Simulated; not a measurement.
Reactions of C6H12O3, SMILES `CCOCOC(=O)CC`.

Calculated with an electronic-structure code (gas phase, PBE0-D4/def2-TZVP geometries, no zero-point term in ΔE). CCSD(T)/CBS adds triple-zeta CCSD(T) − MP2 to the extrapolated MP2 energy (def2 sets, frozen cores). This one scheme is used for every species, atoms too. DFT in def2-TZVPP. B3LYP here is the variant with VWN-RPA as its local correlation; programs differ in this. Open shells (•) are unrestricted, without spin–orbit coupling. Spin–orbit coupling would lower the free atoms: a little for C, O. Each species was taken in one conformer, which may not be the lowest.

```tsv
reaction	CCSD(T)/CBS(def2) (eV)
`CCOCOC(=O)CC` + H₂ → `CCOC` + `CCC(=O)O`	-0.74
`CCOCOC(=O)CC` + CH₄ → `CCOCC` + `CCC(=O)O`	-0.12
`CCOCOC(=O)CC` + H₂ → `CCC(=O)OC` + `CCO`	-0.70
`CCOCOC(=O)CC` → 6 C• + 12 H• + 3 O•	?
`CCOCOC(=O)CC` + CH₄ → `CCOC(=O)CC` + `CCO`	-0.11
```

Question: Fill in the missing values. (An estimate is asked.)

Answer: The calculation gave: `CCOCOC(=O)CC` → 6 C• + 12 H• + 3 O•: +89.58 eV.

Largest T1 diagnostic: 0.014, for `CCC(=O)O`.

Wall-clock times of runs on species here: PBE0-D4/def2-TZVP vibrational analysis (7 runs), 0.15 s to 5.2 min each. They ran on 2 to 4 threads of Arm Neoverse V1 or Intel Xeon 6975P-C (where recorded), plus one NVIDIA H100 GPU for one of the runs. Some shared hosts and GPUs; development build.
